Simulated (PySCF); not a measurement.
Predicted microwave data (PBE0-D3(BJ)/def2-SVP geometry optimisation, gas phase (PySCF 2.14.0)) for one isomer of C3H2BrNO:

- Rotational constants: A = 9731, B = 1265, C = 1120 MHz
- Dipole components: |μa| = 1.67 D, |μb| = 0.68 D, |μc| = 0.00 D
- Inertial defect: 0.00 u·Å²
- κ: -0.97

Task: Which structure is it? (One computed conformer of each.)
A. `Brc1cnoc1`
B. `Brc1ncco1`
C. `BrC1=CC=NO1`

Result: A. It is Brc1cnoc1, a near-prolate asymmetric top, point group Cs. The candidates at the same level (rigid rotor, commonest isotopes):

```csv
SMILES,A (MHz),B (MHz),C (MHz),μa (D),μb (D),μc (D),Δ (u·Å²),point group,rotor
Brc1ccno1,9820,1349,1186,0.55,2.67,0.00,0.00,Cs,near-prolate asymmetric top
Brc1ncco1,9738,1399,1223,1.52,1.31,0.00,0.00,Cs,near-prolate asymmetric top
Brc1cnoc1,9731,1265,1120,1.67,0.68,0.00,0.00,Cs,near-prolate asymmetric top
```

`Brc1ccno1` has B 7 % too high; `Brc1ncco1` has B 11 % too high. In the right answer the mirror of this Cs structure is the ab plane, so μc vanishes by symmetry. No structure here is proved a minimum.

Cost: 3 timed runs behind this (PBE0-D3(BJ)/def2-SVP geometry optimisation; inputs of 8 atoms) took 24 to 51 s of wall time each, on one thread of Arm Neoverse V1 (where recorded). Some hosts were shared with other jobs.
